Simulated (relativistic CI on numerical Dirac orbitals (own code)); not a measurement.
One change at a time: Es LXXVI

Base calculation: Dirac-Coulomb-Breit CI, orbitals from a KLI potential per configuration, model QED, unscaled Slater integrals.

CI space (outside the closed core [Ne]): 3s2 3p6 3d6, 3s2 3p5 3d7, 3s2 3p4 3d8, 3s 3p6 3d7, 3p6 3d8, 3s 3p5 3d8, 3s2 3p6 3d5 4s, 3s2 3p6 3d5 4p, 3s2 3p4 3d7 4s, 3s2 3p6 3d5 4d, 3s2 3p5 3d6 4s, 3s2 3p6 3d5 4f, 3s2 3p6 3d4 4s2, 3s 3p6 3d6 4s, 3s2 3p6 3d5 5s, 3s2 3p5 3d5 4s2. Levels of other configurations are missing.

Variants: (1) only the first configuration. Shifts of the energy above 3s2 3p6 3d6 3F_4, in eV, for the lowest level and the first level of each name with at least 55 % of one term (blank where a level changes its place among those of its configuration and J or its character, or is not in the variant):

```csv
Level,Base,Δ(1)
3s2 3p6 3d6 3F_4,0.000,0.000
3s2 3p6 3d6 3P_0,43.652,+2.109
3s2 3p6 3d6 3H_6,277.389,-1.369
3s2 3p6 3d6 3G_5,278.477,-1.019
3s2 3p6 3d6 3F_3,317.068,+0.562
3s2 3p6 3d6 3P_1,317.156,+0.790
3s2 3p6 3d6 5D_2,543.779,-0.564
3s2 3p6 3d6 5D_0,547.443,-0.354
3s2 3p6 3d6 3H_5,555.640,-1.263
3s2 3p6 3d6 1I_6,558.697,-1.564
3s2 3p6 3d6 1S_0,653.004,+2.302
3s2 3p5 3d7 5G°_6,747.795,
3s2 3p5 3d7 3P°_0,765.277,
3s2 3p5 3d7 3F°_4,788.667,
```

At this charge energies of transitions that change n are usually good to better than 1 %, and those within a shell (Δn = 0) to a few per cent.

Ionisation energy from the two ground configurations alone: base 9722.26 eV. The NIST ASD value (theoretical) is 9720 eV.

LS names give the leading component of a level, which can be under half, so a name can repeat, a term be missing and a line seem to break the LS rules.

Of two timed runs behind this, the shorter took 0.05 s of wall time and the longer 1.1 s, on one thread (processor not recorded).
